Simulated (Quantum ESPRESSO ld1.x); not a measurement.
Task: U3+, configuration [Rn] 5f3. Method: scalar-relativistic Kohn-Sham, exchange-only LDA, spin-polarised, spherical densities, point nucleus; open shells are filled with parallel spins first; computed with ld1.x of Quantum ESPRESSO 7.5. Some entries of the table are withheld. Estimate them.

orbital  occ.  eigenvalue (hartree)  <r> (bohr)  <1/r> (bohr^-1)
1s down     1            -4264.5406     0.01364            123.0
1s up       1            -4264.5405     0.01364            123.0
2s up       1             -798.0069     0.05730            28.96
2s down     1             -798.0065     0.05730            28.96
2p up       3             -662.9028     0.05341            24.15
2p down     3             -662.9025     0.05341            24.15
3s up       1             -202.0341      0.1479            10.67
3s down     1             -202.0245      0.1479            10.67
3p up       3             -164.5562      0.1522            9.315
3p down     3             -164.5463      0.1522            9.315
3d up       5             -132.1088      0.1384            8.645
3d down     5             -132.1009      0.1384            8.646
4s up       1              -52.0186      0.3203            4.656
4s down     1              -52.0113      0.3203            4.655
4p up       3              -39.7816      0.3452            4.090
4p down     3              -39.7748      0.3452            4.090
4d up       5              -27.4991      0.3583            3.695
4d down     5              -27.4916      0.3582            3.695
4f up       7              -14.4712      0.3548            3.352
4f down     7              -14.4606      0.3547            3.352
5s up       1              -12.1876      0.6670            2.100
5s down     1              -12.1504      0.6661            2.103
5p up       3               -8.4013      0.7520            1.808
5p down     3               -8.3525      0.7506            1.812
5d up       5               -4.4348      0.8850            1.495
5d down     5               -4.3731      0.8829            1.500
6s up       1               -2.5737         (1)           0.9010
6s down     1               -2.5032         (2)           0.8968
6p up       3               -1.6509       1.782           0.7241
6p down     3               -1.5927       1.798           0.7167
5f up       3               -0.9242       1.413           0.9362
5f down     0               -0.8569       1.436           0.9275

Result: 
(1) 6s up <r> (bohr): 1.463
(2) 6s down <r> (bohr): 1.469

Time and hardware: the calculation behind this needed 1.1 s of wall time on one thread (processor not recorded).
